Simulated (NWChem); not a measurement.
System: AlNH₃F₃; SMILES of its parts N.[F][Al]([F])[F]

Input file for NWChem:

```
start job
memory heap 200 mb stack 900 mb global 1100 mb
geometry units angstroms noautosym nocenter noautoz
  Al     0.000000     0.000000     0.273042
  F     -0.381212     1.611466     0.570667
  F      1.586177    -0.475593     0.570667
  F     -1.204964    -1.135873     0.570667
  N      0.000000     0.000000    -1.747497
  H     -0.702624    -0.659324    -2.111923
  H      0.922304    -0.278828    -2.111923
  H     -0.219680     0.938152    -2.111923
end
basis spherical
  Al library sto-3g
  F library sto-3g
  N library sto-3g
  H library sto-3g
end
dft
  xc b3lyp
  iterations 150
end
property
  response 1 0.0773
end
task dft property
```

STO-3G and 3-21G are far too small for this property and stand as cheap habits. All runs use the structure optimised with PBE-D3(BJ)/def2-SVP. B3LYP is NWChem's, with the RPA form of VWN correlation.

Field at 589 nm.

Problem. Predict the main results of this run. (B3LYP/STO-3G.) Quantities: isotropic polarisability (bohr³); anisotropy (bohr³).

Solution. 
```json
{
 "isotropic polarisability (bohr³)": "14.1",
 "anisotropy (bohr³)": "4.2"
}
```
